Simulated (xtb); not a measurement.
xtb was given this input. It sets BF⁻ to a sextet (five unpaired electrons), a highly excited state far from the ground state, with an occupied level above zero and a geometry not relaxed for it:
```
$ xtb mol.xyz --gfn 1 --chrg -1 --uhf 5 --json

# file mol.xyz
2

B     -0.00000000    -0.00000000    -1.05967647
F      0.00000000     0.00000000     0.58870915
```

### Question
What partial charges in atom order does GFN1-xTB (xtb) give?

### Answer
B1 -1.15, F2 0.15

### Question
What total energy does GFN1-xTB give?

### Answer
-6.0076 Eh
